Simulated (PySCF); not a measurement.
Ranking problems on computed properties.

Species are written as SMILES; each is one conformer at its optimised geometry, gas phase (atoms past krypton carry core potentials, spin–orbit coupling is left out); the electronic structure was computed with PySCF and density fitting.

The conformers computed, where there is a choice (atom-mapped SMILES and torsion angles):
- `[CH3:1][SiH2:2][O:3][SiH2:4][SiH3:5]`: C1–Si2–O3–Si4 67°, Si2–O3–Si4–Si5 67°
- `[CH2:1]=[CH:2][CH2:3][CH2:4][C:5]#[O+:6]`: C1–C2–C3–C4 114°, C2–C3–C4–C5 -179°
- `[NH2:1][Si:2]([OH:3])([OH:4])[PH2:5]`: H–N1–Si2–O3 -159°, H–N1–Si2–O3 57°, H–O3–Si2–N1 55°, H–O4–Si2–N1 143°, H–P5–Si2–N1 -85°, H–P5–Si2–N1 -179°
- `[CH3:1][CH2:2][CH2:3][C:4]#[O+:5]`: C1–C2–C3–C4 180°
- `[F:1][P:2]([F:3])[PH2:4]`: H–P4–P2–F1 175°, H–P4–P2–F1 83°
- `[SiH3:1][CH2:2][SiH2:3][O:4][SiH3:5]`: Si1–C2–Si3–O4 176°, C2–Si3–O4–Si5 174°
- `[CH3:1]/[CH:2]=[CH:3]/[CH2:4][B:5]([O:6][CH3:7])[O:8][CH3:9]`: C2–C3–C4–B5 126°, C3–C4–B5–O6 11°, C4–B5–O6–C7 179°, C4–B5–O8–C9 3°
- `[N:1]#[C:2][C:3]1=[CH:4][CH2:5][C@@H:6]1[O:7][CH:8]=[O:9]`: C5–C6–O7–C8 132°, C6–O7–C8–O9 -1°
- `[O:1]=[CH:2][O:3][c:4]1[cH:5][cH:6][cH:7][n:8][cH:9]1`: O1–C2–O3–C4 2°, C2–O3–C4–C5 -8°

(1) Rank by HOMO–LUMO gap, lowest first (PBE0/def2-SVPD at PBE0-D3(BJ)/def2-SVP geometries).
A. `C=CCCC#[O+]`
B. `N[Si](O)(O)P`
C. `CCCC#[O+]`
D. `C[SiH2]O[SiH2][SiH3]`
E. `FP(F)P`
F. `C[O][Zr]([N]=C=S)([N]=C=S)[O]C`

(2) Rank by static isotropic polarisability, lowest first (PBE0/def2-SVPD at PBE0-D3(BJ)/def2-SVP geometries).
A. `C[O][Zr]([N]=C=S)([N]=C=S)[O]C`
B. `O[Si](N)(P)O`
C. `CCCC#[O+]`
D. `[SiH3]C[SiH2]O[SiH3]`
E. `C(#[O+])CCC=C`

(3) Give the two extremes of that set as polarisability volumes in Å³.

(4) Rank by smallest rotational constant, lowest first (PBE0-D3(BJ)/def2-SVP).
A. `FP(F)P`
B. `C/C=C/CB(OC)OC`
C. `C[O][Zr]([N]=C=S)([N]=C=S)[O]C`
D. `C[SiH2]O[SiH2][SiH3]`
E. `[SiH3]C[SiH2]O[SiH3]`
F. `N#C/C=C/F`

(5) Give the two extremes of that set in cm⁻¹.

(6) Rank by dipole moment, lowest first (PBE0/def2-SVPD at PBE0-D3(BJ)/def2-SVP geometries).
A. `O=COc1cccnc1`
B. `C[SiH2]O[SiH2][SiH3]`
C. `C[O][Zr]([N]=C=S)([N]=C=S)[O]C`
D. `N[Si](O)(O)P`
E. `FP(F)P`
F. `[SiH3]C[SiH2]O[SiH3]`
G. `N#CC1=CC[C@@H]1OC=O`

(7) Rank by electronic spatial extent ⟨r²⟩ about the centre of nuclear charge, highest first (PBE0/def2-SVPD at PBE0-D3(BJ)/def2-SVP geometries).
A. `N#CC1=CC[C@@H]1OC=O`
B. `[Si](O)(P)(N)O`
C. `C[SiH2]O[SiH2][SiH3]`
D. `FP(F)P`

(8) Give the two extremes of that set in Å².

(9) Rank by HOMO energy, highest first (PBE0/def2-SVPD at PBE0-D3(BJ)/def2-SVP geometries).
A. `C[SiH2]O[SiH2][SiH3]`
B. `O=COc1cccnc1`
C. `N#CC1=CC[C@@H]1OC=O`
D. `C[O][Zr]([N]=C=S)([N]=C=S)[O]C`
E. `C=CCCC#[O+]`

(10) Give the two extremes of that set in hartree.

Answers

(1) A (4.29 eV), F (5.25 eV), E (6.61 eV), C (6.88 eV), B (7.27 eV), D (7.43 eV).

(2) C (47.3 au), E (62.1 au), B (69.1 au), D (97.7 au), A (182.4 au).

(3) `CCCC#[O+]`: 7.01 Å³; `C[O][Zr]([N]=C=S)([N]=C=S)[O]C`: 27.02 Å³.

(4) C (0.257 GHz), B (0.617 GHz), E (0.711 GHz), D (0.960 GHz), F (2.225 GHz), A (2.609 GHz).

(5) `C[O][Zr]([N]=C=S)([N]=C=S)[O]C`: 0.0086 cm⁻¹; `FP(F)P`: 0.0870 cm⁻¹.

(6) F (0.50 D), A (0.66 D), B (1.05 D), D (1.55 D), E (2.00 D), G (4.86 D), C (5.05 D).

(7) C (1309 bohr²), A (1229 bohr²), B (702 bohr²), D (464 bohr²).

(8) `FP(F)P`: 130 Å²; `C[SiH2]O[SiH2][SiH3]`: 366 Å².

(9) D (-7.32 eV), B (-7.58 eV), A (-7.80 eV), C (-8.24 eV), E (-12.04 eV).

(10) `C=CCCC#[O+]`: -0.443 Eh; `C[O][Zr]([N]=C=S)([N]=C=S)[O]C`: -0.269 Eh.

Wall-clock times: TDDFT PBE0/def2-SVPD (9 runs, 6 to 17 atoms), 10 s to 5.3 min each; PBE0-D3(BJ)/def2-SVP geometry optimisation (6 runs, 6 to 22 atoms), 13 s to 34 min each. They ran on one thread of various AMD EPYC and Arm Neoverse processors (where recorded). Each time covers all that its run computed. Some hosts were shared, so the times are rough.
